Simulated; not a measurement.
`C=C(C)[SiH2]F` and `C#CC(=C)C` differ in one atom or group.

PBE0-D4/def2-TZVP geometries, multiplicity 1. Each molecule was computed in one conformer, which needn't be the lowest.

| property | `C=C(C)[SiH2]F` |
| --- | --- |
| LUMO energy (PBE/def2-TZVPP) / eV | -1.37 |
| LUMO energy (ωB97M-V/def2-TZVPP) / eV | 1.73 |
| LUMO energy (B3LYP/def2-TZVPP) / eV | -0.59 |
| HOMO–LUMO gap (PBE0/def2-TZVPP) / eV | 7.39 |
| HOMO energy (PBE0/def2-TZVPP) / eV | -7.76 |
| size of the dipole moment (ωB97M-V/def2-TZVPP) / D | 1.78 |

(1) Give the same properties after the change, and the shifts. (Best estimate.)

Results:

(1) Computed: 
```json
{"property": "LUMO energy (PBE/def2-TZVPP) / eV", "`C#CC(=C)C`": "-1.69", "shift": "-0.32"}
{"property": "LUMO energy (ωB97M-V/def2-TZVPP) / eV", "`C#CC(=C)C`": "1.32", "shift": "-0.41"}
{"property": "LUMO energy (B3LYP/def2-TZVPP) / eV", "`C#CC(=C)C`": "-0.96", "shift": "-0.37"}
{"property": "HOMO–LUMO gap (PBE0/def2-TZVPP) / eV", "`C#CC(=C)C`": "6.25", "shift": "-1.14"}
{"property": "HOMO energy (PBE0/def2-TZVPP) / eV", "`C#CC(=C)C`": "-7.00", "shift": "0.76"}
{"property": "size of the dipole moment (ωB97M-V/def2-TZVPP) / D", "`C#CC(=C)C`": "0.52", "shift": "-1.26"}
```

With PBE0 the HOMO rises by 0.76 eV and the LUMO falls by 0.38 eV, so the gap narrows by about 1.14 eV. PBE moves the HOMO by 0.69 eV and ωB97M-V by 0.87 eV. Dipoles are sizes alone; their direction can turn.

B3LYP here is the variant with VWN-RPA as its local correlation; programs differ in this.

Positive LUMOs are unbound, so they and the gaps depend on the basis.

Wall times of runs on species here (11 to 12 atoms): PBE0-D4/def2-TZVPP single point (2 runs), 2.2 to 4 s each on 2 to 4 threads; B97M-V/def2-TZVPP single point, 11 s on 2 threads; wB97M-V/def2-TZVPP single point (2 runs), 9 to 15 s each on 2 to 4 threads; PBE0-D4/def2-TZVP relaxation (2 runs), 22 to 28 s each on 2 to 4 threads; PBE0-D4/def2-TZVP vibrational analysis, 4.1 min on 2 threads. They ran on Arm Neoverse V2 or Intel Xeon Platinum 8259CL. The hosts were shared, and the program was a development build.
